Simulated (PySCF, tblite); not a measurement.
Structures optimised with GFN2-xTB, isolated species. One conformer each, none proved a minimum here. Atom numbers follow the mapped SMILES. Open shells are treated by occupation alone.

Question: Rank these C–C bonds from shortest to longest.
A. C1–C2 in `[CH3:1][C:2](=[S:3])[C:4]([F:5])([F:6])[F:7]`
B. C3–C4 in `[CH3:1][O:2]/[C:3]=[C:4](/[F:5])[O:6][CH3:7]` (doublet state) with C1–O2–C3–C4 -24°, C3–C4–O6–C7 -134°
C. C2–C3 in `[CH3:1][CH2:2][CH2:3][CH:4]=[C:5]1[CH2:6][CH2:7][CH2:8][CH2:9]1` with C1–C2–C3–C4 178°, C2–C3–C4–C5 113°, C4–C5–C6–C7 -165°, C5–C6–C7–C8 -33°, C6–C7–C8–C9 40°, C7–C8–C9–C5 -31°
D. C4–C5 in `[CH2:1]=[N:2]/[N:3]=[CH:4]\[CH2:5][CH3:6]` with C1–N2–N3–C4 -103°, N3–C4–C5–C6 128°
E. C1–C2 in `[CH:1]#[C:2][CH2:3]/[CH:4]=[CH:5]\[C:6]([CH3:7])=[CH:8]/[Cl:9]` with C2–C3–C4–C5 -93°, C4–C5–C6–C7 22°

Answer: E (1.197 Å), B (1.331 Å), A (1.482 Å), D (1.501 Å), C (1.532 Å).

- 1.197 Å: drawn triple, terminal alkyne carbon to alkyne carbon
- 1.331 Å: drawn double, ends: carbon bonded to C and O; carbon bonded to C, F and O
- 1.482 Å: drawn single, methyl carbon to thiocarbonyl carbon
- 1.501 Å: drawn single, C=N carbon to chain CH2 carbon
- 1.532 Å: drawn single, chain CH2 carbon to allylic carbon

Question: Order these C–C–C angles, narrowest first.
A. C3–C4–C5 in `[CH:1]#[C:2][CH2:3]/[CH:4]=[CH:5]\[C:6]([CH3:7])=[CH:8]/[Cl:9]` with C2–C3–C4–C5 -93°, C4–C5–C6–C7 22°
B. C1–C2–C4 in `[CH3:1][C:2](=[S:3])[C:4]([F:5])([F:6])[F:7]`
C. C2–C5–C6 in `[CH2:1]=[C:2]([CH2:3][CH3:4])[C:5](=[CH2:6])[CH2:7][CH2:8][CH3:9]` with C1–C2–C3–C4 -115°, C1–C2–C5–C6 -152°, C2–C5–C7–C8 65°, C5–C7–C8–C9 67°
D. C3–C9–C7 in `[CH2:1]1[CH2:2][C@H:3]2[CH2:4][CH2:5][CH2:6][C@@H:7]([CH2:8]1)[CH2:9]2`
E. C4–C5–C6 in `[CH2:1]=[N:2]/[N:3]=[CH:4]\[CH2:5][CH3:6]` with C1–N2–N3–C4 -103°, N3–C4–C5–C6 128°
F. C3–C4–C5 in `[CH3:1][CH2:2][CH2:3][CH:4]=[C:5]1[CH2:6][CH2:7][CH2:8][CH2:9]1` with C1–C2–C3–C4 178°, C2–C3–C4–C5 113°, C4–C5–C6–C7 -165°, C5–C6–C7–C8 -33°, C6–C7–C8–C9 40°, C7–C8–C9–C5 -31°

Answer: D (109.0°), E (111.3°), B (114.0°), C (122.3°), F (125.9°), A (128.6°).

All values are computed, not measured.
